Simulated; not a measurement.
The numbers below are computed, except where a source is named.
Q: Coherent X-ray form factor from a spherical all-electron density. Code: a radial shooting solver on a logarithmic mesh with Libxc functionals. Model: scalar-relativistic Kohn-Sham, r2SCAN, spin-polarised, spherical densities, finite nucleus; meta-GGA in the generalised Kohn-Sham scheme; Fermi nuclear charge, rms radius of each element as measured or else 0.836 A^(1/3) + 0.57 fm.

| sin(theta)/lambda (1/angstrom) | f0 (electrons) |
|---|---|
| 0.05 | 103.719 |
| 0.1 | 100.327 |
| 0.15 | 95.772 |
| 0.2 | 90.841 |
| 0.25 | 85.932 |
| 0.3 | 81.192 |
| 0.4 | 72.435 |
| 0.5 | 64.850 |
| 0.6 | 58.481 |
| 0.8 | 48.738 |
| 1 | 41.764 |
| 1.25 | 35.376 |
| 1.5 | 30.397 |
| 2 | 22.540 |

The species is in the configuration that NIST lists as its ground one. Which atom or ion scatters so?

A: The seaborgium ion Sg+, [Rn] 5f14 6d3 7s2. Extrapolating in s^2 from the first two rows gives f0(0) = 104.8, near the electron count 105; among species with that count, the fall with angle is slower the higher Z, and the table is that of Z = 106; from so few rows the species is fixed only to a neighbour or two.

Time and hardware: the calculation behind this needed 0.46 s of wall time on one thread (processor not recorded).
